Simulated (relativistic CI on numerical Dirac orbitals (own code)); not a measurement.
Energy levels of Bk85+

Calculated at this level of theory: Dirac-Coulomb-Breit CI, separate exchange-only KLI orbitals for each configuration, a model potential for QED, unscaled Slater integrals (own radial code, finite nucleus).

Configurations in the expansion (outside the closed core [Ne]): 3s², 3s3p, 3p², 3s3d, 3d², 3p3d, 3p4s, 3s4s, 3d4s, 3s4p, 3s4d, 3s4f, 3s5s, 3s5p, 4s², 3s5d, 3s5f, 3s5g, 3s6s, 3s6p, 3s6d. Levels of other configurations are missing.

| No. | Configuration | Term | J | E (Ry) | % | Lifetime (s) |
| --- | --- | --- | --- | --- | --- | --- |
| 1 | 3s² | ¹S | 0 | 0.000 | 99 |  |
| 2 | 3s3p | ³P° | 0 | 16.321 | 100 |  |
| 3 | 3s3p | ³P° | 1 | 18.075 | 69 | 2.53e-11 |
| 4 | 3p² | ³P | 0 | 38.574 | 67 | 4.15e-12 |
| 5 | 3s3p | ³P° | 2 | 119.147 | 100 | 7.77e-11 |
| 6 | 3s3p | ¹P° | 1 | 123.034 | 69 | 2.71e-14 |
| 7 | 3p² | ¹D | 2 | 139.021 | 45 | 3.60e-13 |
| 8 | 3p² | ³P | 1 | 139.792 | 99 | 3.81e-14 |
| 9 | 3s3d | ³D | 1 | 141.247 | 99 | 4.57e-14 |
| 10 | 3s3d | ³D | 2 | 143.440 | 49 | 2.25e-14 |
| 11 | 3p3d | ³F° | 2 | 158.624 | 75 | 1.05e-11 |
| 12 | 3s3d | ³D | 3 | 162.398 | 100 | 9.37e-13 |
| 13 | 3p3d | ³D° | 1 | 162.579 | 51 | 3.66e-14 |
| 14 | 3s3d | ¹D | 2 | 164.147 | 65 | 5.35e-13 |
| 15 | 3p3d | ³P° | 2 | 181.971 | 48 | 8.63e-13 |
| 16 | 3p3d | ³F° | 3 | 182.379 | 47 | 1.07e-12 |
| 17 | 3p² | ³P | 2 | 243.281 | 66 | 1.85e-14 |
| 18 | 3p² | ¹S | 0 | 245.366 | 67 | 1.87e-14 |
| 19 | 3p3d | ³D° | 2 | 263.041 | 53 | 2.12e-14 |
| 20 | 3p3d | ³F° | 3 | 264.024 | 52 | 2.24e-14 |
| 21 | 3p3d | ³P° | 0 | 264.108 | 100 | 2.08e-14 |
| 22 | 3p3d | ³P° | 1 | 264.108 | 56 | 2.10e-14 |
| 23 | 3p3d | ³F° | 4 | 283.015 | 100 | 3.90e-14 |
| 24 | 3d² | ³F | 2 | 284.008 | 70 | 2.49e-14 |
| 25 | 3p3d | ¹D° | 2 | 284.201 | 44 | 3.57e-14 |
| 26 | 3p3d | ³D° | 3 | 285.998 | 67 | 3.58e-14 |
| 27 | 3d² | ³P | 0 | 286.912 | 64 | 2.35e-14 |
| 28 | 3p3d | ¹P° | 1 | 287.368 | 62 | 3.37e-14 |
| 29 | 3d² | ³F | 3 | 304.734 | 100 | 4.79e-14 |
| 30 | 3d² | ³P | 2 | 305.942 | 50 | 4.57e-14 |
| 31 | 3d² | ¹G | 4 | 306.222 | 77 | 5.04e-14 |
| 32 | 3d² | ³P | 1 | 306.604 | 100 | 4.47e-14 |
| 33 | 3d² | ³F | 4 | 326.345 | 77 | 5.13e-13 |
| 34 | 3d² | ¹D | 2 | 327.488 | 48 | 4.41e-13 |
| 35 | 3d² | ¹S | 0 | 330.340 | 64 | 3.35e-13 |
| 36 | 3s4s | ³S | 1 | 466.250 | 100 | 3.56e-15 |
| 37 | 3s4s | ¹S | 0 | 467.981 | 100 | 3.66e-15 |
| 38 | 3s4p | ³P° | 0 | 474.637 | 100 | 1.27e-14 |
| 39 | 3s4p | ³P° | 1 | 474.769 | 67 | 4.15e-15 |
| 40 | 3p4s | ³P° | 0 | 485.433 | 100 | 4.70e-15 |
| 41 | 3p4s | ³P° | 1 | 485.539 | 67 | 4.04e-15 |
| 42 | 3s4p | ³P° | 2 | 516.404 | 100 | 2.23e-14 |
| 43 | 3s4p | ¹P° | 1 | 516.890 | 67 | 6.67e-15 |
| 44 | 3s4d | ³D | 1 | 524.434 | 100 | 2.91e-15 |
| 45 | 3s4d | ³D | 2 | 524.509 | 61 | 2.91e-15 |

Energies count from the lowest computed level; ° marks odd parity; lifetimes are radiative, by E1, M1, E2, M2 decay to levels of this space only; some are left blank where a channel outside the calculation adds to the decay or the decay crosses a small, uncertain gap.

The mean weight of the leading LS term, summed over parents, in these 45 levels is 75 %, and that of the leading jj configuration (from the same eigenvectors) 98 %, so jj coupling describes them better and the LS labels are nominal.

At this charge energies of transitions that change n are usually good to better than 1 %, and those within a shell (Δn = 0) to a few per cent.

LS names give the leading component of a level, which can be under half, so a name can repeat, a term be missing and a line seem to break the LS rules.

Run time: the run behind this took 1.2 s of wall time on one thread (processor not recorded).
